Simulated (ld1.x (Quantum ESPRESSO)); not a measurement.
Building the TM potential for No (Z = 102) (LDA (PZ), scalar-relativistic).

* Element: No (Z = 102)
* Generator: ld1.x (Quantum ESPRESSO) 7.5
* Type: norm-conserving Troullier–Martins (Kleinman–Bylander form)
* Functional: LDA (PZ)
* Relativity: scalar-relativistic
* Frozen core: [Rn]
* Valence charge: 16
* Reference configuration: 5f13 6d1 7s2 7p0
* Partial waves: 7p (bound, empty): rc 3.35 bohr; 6d (bound): rc 2.20 bohr; 5f (bound): rc 1.10 bohr; 7s (bound): rc 2.40 bohr
* Local potential: the s channel
* Core correction: Bessel-smoothed model core, default radius (core density twice the valence density)

Calculated quality:

```json
{
  "Cutoffs needed": "200 Ry and 300 Ry (the cutoffs (Ry, on a coarse ladder) from which the occupation-weighted sum of valence levels, in a spherical-Bessel basis at the reference potential, stays within 10 and 1 mRy of its value at 400 Ry)",
  "Ghost test": "no extra level below or beside the all-electron valence levels (p, d, f, s tested) (spherical-Bessel basis up to 400 Ry, 20 bohr box)",
  "Largest excitation error": "-2532 meV (all-electron minus pseudo) for 5f12 6d0 7s0 7p0, out of 7 test configurations"
}
```

Generation and tests took about 2.7 s on one core of a shared server CPU.
